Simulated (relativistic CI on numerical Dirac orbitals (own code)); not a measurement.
Calculated levels, Ac

Computed by Dirac-Coulomb-Breit CI, orbitals from a KLI potential per configuration, model QED, valence Slater integrals scaled by 0.85, P86 correlation energy added to each configuration (own radial code, finite nucleus).

Configuration list (outside the closed core [Rn]): 6d 7s2, 6d2 7s, 6d 7s 7p, 6d2 7p, 7s2 7p, 6d3, 6d 7s 7d, 7s2 8p, 7s2 6f, 7s2 8s, 7s2 9s, 7s2 8d, 7s2 9p, 6d 7s 8s, 6d 7p2, 7p3, 7p2 8p, 6f 7p2, 7s 7p2, 7p2 7d. Double excitations out of closed p, d and f shells are left out; levels of such configurations are missing from the list, as are those of other unlisted configurations, and high levels can miss mixing partners. These lack a partner that the ground configuration has and come out too high: 7s2 8s, 7s2 9s, 7s2 8d, 7s2 9p.

The lowest level is 6d 7s2 2D_3/2, with 88 % of that term; Hund's rules for 6d 7s2 give 2D with J = 3/2, in agreement.

```
No.  Configuration  Term    J  E (cm⁻¹)   %  Lifetime (s)  jj configuration (%)
  1         6d 7s2    2D  3/2       0.0  88                          6d3/2 (88)
  2         6d 7s2    2D  5/2    1559.9  87      2.46e+01            6d5/2 (87)
  3         7s2 7p   2P°  1/2    5121.0  81                          7p1/2 (81)
  4         6d2 7s    4F  3/2    9579.8  99                     6d3/2^2 7s (75)
  5         7s2 7p   2P°  3/2    9606.4  78                          7p3/2 (78)
  6         6d2 7s    4F  5/2    9952.8  99                 6d3/2 6d5/2 7s (59)
  7         6d2 7s    4F  7/2   10502.4  99      6.83e+01   6d3/2 6d5/2 7s (85)
  8         6d2 7s    4F  9/2   11226.4  99      8.83e+01       6d5/2^2 7s (74)
  9       6d 7s 7p   4F°  3/2   12046.9  84      4.81e-07   6d3/2 7s 7p1/2 (94)
 10         6d2 7s    4P  1/2   12923.7  85                     6d3/2^2 7s (48)
 11       6d 7s 7p   4F°  5/2   13325.2  77      3.55e-07   6d3/2 7s 7p1/2 (64)
 12         6d2 7s    4P  3/2   13576.2  89                 6d3/2 6d5/2 7s (88)
 13         6d2 7s    4P  5/2   13928.1  76                 6d3/2 6d5/2 7s (64)
 14         6d2 7s    2D  3/2   15544.3  72      6.62e-07   6d3/2 6d5/2 7s (39)
 15       6d 7s 7p   4F°  7/2   15560.3  90                 6d5/2 7s 7p1/2 (53)
 16         6d2 7s    2D  5/2   15840.7  38                     6d5/2^2 7s (34)
 17       6d 7s 7p   2D°  5/2   15962.2  45      8.87e-08   6d5/2 7s 7p1/2 (71)
 18       6d 7s 7p   4D°  1/2   16214.1  94                 6d3/2 7s 7p1/2 (54)
 19       6d 7s 7p   4D°  3/2   16460.8  75      1.06e-07   6d5/2 7s 7p1/2 (34)
 20         6d2 7s    2F  5/2   16823.1  54                     6d5/2^2 7s (43)
 21       6d 7s 7p   2D°  3/2   16833.5  63      6.30e-08   6d3/2 7s 7p3/2 (42)
 22       6d 7s 7p   4D°  5/2   17345.6  65      1.85e-07   6d3/2 7s 7p3/2 (63)
 23         6d2 7s    2F  7/2   17442.3  64                 6d3/2 6d5/2 7s (73)
 24         6d2 7s    2P  1/2   17561.8  70      9.50e-07   6d3/2 6d5/2 7s (54)
 25         6d2 7s    2G  9/2   18161.9  93                 6d3/2 6d5/2 7s (69)
 26       6d 7s 7p   4F°  9/2   18200.3  99      5.50e-07   6d5/2 7s 7p3/2 (99)
 27         6d2 7s    2P  3/2   18217.3  65                     6d5/2^2 7s (48)
 28         6d2 7s    2G  7/2   18418.3  67                     6d5/2^2 7s (59)
 29       6d 7s 7p   4D°  7/2   18830.4  87                 6d5/2 7s 7p3/2 (60)
 30       6d 7s 7p   4P°  1/2   19354.6  96      5.70e-07   6d3/2 7s 7p3/2 (91)
```

Energies count from the lowest computed level; ° marks odd parity; lifetimes are radiative, by E1, M1, E2 decay to levels of this space only; some are left blank where a channel outside the calculation adds to the decay or the decay crosses a small, uncertain gap. Filled j subshells are mostly left out of the jj labels.

The mean weight of the leading LS term, summed over parents, in these 30 levels is 79 %, and that of the leading jj configuration (from the same eigenvectors) 66 %, so LS coupling describes them better.

Correlation outside the listed configurations is missing or only estimated: errors of thousands of cm⁻¹ between configurations and terms are usual at this charge. Rates and lifetimes follow the computed energies and can be off by large factors. The fine structure of a lone outer electron comes out too small, for d and f at times inverted, and misplaced configurations move strength between like terms. 22 of the 30 excited levels that our extract of the measured tables holds in this range could be paired (the sources list more); they are missed by 2203 cm⁻¹ on average and 4646 at most, and levels without a partner can miss by more.

LS names give the leading component of a level, which can be under half, so a name can repeat, a term be missing and a line seem to break the LS rules.

The calculation behind this took 3.8 s (wall time) on one thread of Arm Neoverse V1. The host was shared, so the time is rough.
